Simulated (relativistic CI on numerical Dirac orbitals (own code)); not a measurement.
Radial Dirac CI calculation of Fe VII.

Command:

```sh
python run_levels.py task.json out
```

Input:

```
atom Fe  Z=26  charge=6  electrons=20
nucleus A=56  rms_radius_fm=3.7377
hamiltonian dirac-coulomb  breit=on  qed=on  c_scale=1
orbitals kli  potential=per-configuration
slater_scale 1
correlation none
mixing on
grid step=0.0125 r_max=14.7
scf mixing=0.4 start=green max_iterations=61 tolerance=0.05 node_fill=0.05
configurations
  [Ar] 3d2
  [Ne] 3s2 3p5 3d3
end
```

Output:

```
SCF 1: [Ar] 3d2
 iter      energy (Ha)   residual   last orbital (Ha)
    1     -1248.337997   2.37e+00     -8.38343
    2     -1258.486996   1.13e+00     -6.04048
    3     -1261.303449   6.61e-02     -4.47131
    4     -1261.321992   4.35e-02     -4.58192
SCF 2: [Ne] 3s2 3p5 3d3
 iter      energy (Ha)   residual   last orbital (Ha)
    1     -1245.745336   2.40e+00     -8.38343
    2     -1256.348277   1.13e+00     -5.99730
    3     -1259.185626   7.12e-02     -4.43731
    4     -1259.209147   4.65e-02     -4.55652
orbital energies (Ha): 2s -35.1666  2p1/2 -31.0592  2p3/2 -30.5969  3s -7.9374  3p1/2 -6.6886  3p3/2 -6.6231  3d3/2 -4.5910  3d5/2 -4.5819
configuration averages (Ha): Dirac-Coulomb, Breit, QED
  3p6 3d2                      -1261.321992    0.470691    0.313619
  3p5 3d3                      -1259.209147    0.467842    0.313657
levels: no., configuration, term, J, E (cm-1), weight
   1 3p6 3d2                3F   2                0.0  1.00
   2 3p6 3d2                3F   3             1000.1  1.00
   3 3p6 3d2                3F   4             2237.7  1.00
   4 3p6 3d2                1D   2            21081.8  0.95
   5 3p6 3d2                3P   0            24390.5  1.00
   6 3p6 3d2                3P   1            24753.5  1.00
   7 3p6 3d2                3P   2            25515.5  0.95
   8 3p6 3d2                1G   4            32218.9  1.00
   9 3p6 3d2                1S   0            78202.8  1.00
  10 3p5 3d3                5S*  2           383318.8  0.99
  11 3p5 3d3                5D*  2           388807.5  0.91
  12 3p5 3d3                5D*  3           388854.5  0.87
  13 3p5 3d3                5D*  1           388945.3  0.96
  14 3p5 3d3                5D*  0           389078.4  1.00
lowest total energy -1260.611288 Ha
end: converged
```

Against the reference input this run has: SCF tolerance 0.05. The reference run ends at -1260.616820 Ha with Breit and QED terms. The iteration limit was 61 against 150. This setting is bad on purpose; its numbers may not be properties of the ion.
